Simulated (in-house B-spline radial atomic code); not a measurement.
Ionisation energies with and without relativity, with size and susceptibility from the Dirac run. Dirac energy differences include first-order Breit, QED and recoil terms. NIST's values go from ground level to ground level; the uncertainty of those that are theory runs from under 0.1 % in few-electron ions to several per cent in heavy many-electron ones. Computed with an all-electron radial atomic-structure program (B-spline basis): non-relativistic Hartree-Fock and Dirac-Hartree-Fock, averages of the configuration (point nuclei without relativity, finite nuclei with it).

For ions that NIST doesn't list, the configuration is carried over from the isoelectronic series.

```json
{"ion": "Ar5+", "configuration": "[Ne] 3s2 3p1", "configuration after": "[Ne] 3s2", "ionisation non-relativistic (eV)": "90.12", "ionisation Dirac Breit and QED (eV)": "90.15", "tabulated value (eV)": "91.29", "tabulated kind": "measured", "radius at density 0.001 (bohr)": "2.601", "diamagnetic susceptibility (10⁻⁶ cm³/mol)": "-5.3744"}
{"ion": "Ba5+", "configuration": "[Kr] 4d10 5s2 5p3", "configuration after": "[Kr] 4d10 5s2 5p2", "ionisation non-relativistic (eV)": "71.01", "ionisation Dirac Breit and QED (eV)": "71.65", "tabulated value (eV)": "71", "tabulated kind": "tabulated theory", "radius at density 0.001 (bohr)": "3.25", "diamagnetic susceptibility (10⁻⁶ cm³/mol)": "-23.067"}
{"ion": "Os5+", "configuration": "[Xe] 4f14 5d3", "configuration after": "[Xe] 4f14 5d2", "ionisation non-relativistic (eV)": "?", "ionisation Dirac Breit and QED (eV)": "?", "tabulated value (eV)": "?", "tabulated kind": "tabulated theory", "radius at density 0.001 (bohr)": "?", "diamagnetic susceptibility (10⁻⁶ cm³/mol)": "?"}
{"ion": "Rn5+", "configuration": "[Xe] 4f14 5d10 6s2 6p1", "configuration after": "[Xe] 4f14 5d10 6s2", "ionisation non-relativistic (eV)": "58.70", "ionisation Dirac Breit and QED (eV)": "60.41", "tabulated value (eV)": "64", "tabulated kind": "tabulated theory", "radius at density 0.001 (bohr)": "3.331", "diamagnetic susceptibility (10⁻⁶ cm³/mol)": "-29.209"}
{"ion": "Ra5+", "configuration": "[Xe] 4f14 5d10 6s2 6p3", "configuration after": "[Xe] 4f14 5d10 6s2 6p2", "ionisation non-relativistic (eV)": "?", "ionisation Dirac Breit and QED (eV)": "?", "tabulated value (eV)": "?", "tabulated kind": "tabulated theory", "radius at density 0.001 (bohr)": "?", "diamagnetic susceptibility (10⁻⁶ cm³/mol)": "?"}
{"ion": "Ts5+", "configuration": "[Rn] 5f14 6d10 7s2", "configuration after": "[Rn] 5f14 6d10 7s1", "ionisation non-relativistic (eV)": "57.81", "ionisation Dirac Breit and QED (eV)": "75.72", "tabulated value (eV)": "-", "tabulated kind": "-", "radius at density 0.001 (bohr)": "3.19", "diamagnetic susceptibility (10⁻⁶ cm³/mol)": "-38.816"}
```

Task: Fill in the row of Os5+.

Result: ionisation non-relativistic (eV): 70.05; ionisation Dirac Breit and QED (eV): 68.49; tabulated value (eV): 70.1; radius at density 0.001 (bohr): 2.979; diamagnetic susceptibility (10⁻⁶ cm³/mol): -22.969.

Task: Fill in the row of Ra5+.

Result: ionisation non-relativistic (eV): 64.59; ionisation Dirac Breit and QED (eV): 66.54; tabulated value (eV): 64; radius at density 0.001 (bohr): 3.41; diamagnetic susceptibility (10⁻⁶ cm³/mol): -32.067.

Run times: 24 timed runs behind this took 0.03 to 2.6 s of wall time each (median 0.45 s), on one thread (processor not recorded).
